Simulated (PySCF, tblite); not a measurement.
Isomers of C7H5ClOS, one GFN2-xTB conformer each. Single-point energies are computed at PBE0/pcSseg-1 (PySCF, gas phase, no added dispersion term), electronic only.

**Question.** Rank them by PBE0/pcSseg-1 energy, lowest first (kJ/mol).
A. `[CH2:1]=[CH:2][c:3]1[cH:4][cH:5][s:6][c:7]1[C:8](=[O:9])[Cl:10]` with C1–C2–C3–C4 0°, S6–C7–C8–O9 180°
B. `[CH2:1]=[CH:2][c:3]1[cH:4][s:5][c:6]([C:7](=[O:8])[Cl:9])[cH:10]1` with C1–C2–C3–C4 180°, S5–C6–C7–O8 0°

**Answer.** B (0.0), A (3.2).

Neighbours about 10 kJ/mol apart or less (C=Cc1csc(C(=O)Cl)c1 and C=Cc1ccsc1C(=O)Cl) can change places with a better method, another conformer or zero-point energy. GFN2-xTB itself gives, in the same order: 4.2, 0.0. GFN2-xTB puts C=Cc1ccsc1C(=O)Cl lowest instead.

**Question.** Which frontier levels, dipoles and rotational constants go with these structures?

**Answer.** 
```json
{"SMILES": "C=Cc1csc(C(=O)Cl)c1", "HOMO (eV, PBE0/pcSseg-1)": "-7.14", "LUMO (eV)": "-2.43", "dipole (D)": "4.45", "A, B, C (MHz)": "1535, 694.7, 478.2"}
{"SMILES": "C=Cc1ccsc1C(=O)Cl", "HOMO (eV, PBE0/pcSseg-1)": "-7.20", "LUMO (eV)": "-2.58", "dipole (D)": "4.44", "A, B, C (MHz)": "1506, 845.7, 541.5"}
```

**Question.** What happens when harmonic zero-point energies from GFN2-xTB frequencies are added?

**Answer.** 
```json
{"SMILES": "C=Cc1csc(C(=O)Cl)c1", "ZPE (kJ/mol)": "254.8", "electronic (kJ/mol)": "0.0", "with ZPE (kJ/mol)": "0.0"}
{"SMILES": "C=Cc1ccsc1C(=O)Cl", "ZPE (kJ/mol)": "255.0", "electronic (kJ/mol)": "3.2", "with ZPE (kJ/mol)": "3.5"}
```

The zero-point energies span 0.2 kJ/mol. The order is unchanged.

**Question.** As an exercise, what shares would exp(−E/RT) give at 2000 K from these electronic energies alone (no entropy, no degeneracies)?

**Answer.** RT = 16.629 kJ/mol: C=Cc1csc(C(=O)Cl)c1 54.9 %, C=Cc1ccsc1C(=O)Cl 45.1 %.

Wall times with 15 atoms in the input, where recorded: PBE0/pcSseg-1 NMR shielding in PySCF (2 runs), 46 s to 1.8 min each. They ran on one thread of Arm Neoverse V1 (where recorded). Some hosts were shared with other jobs.
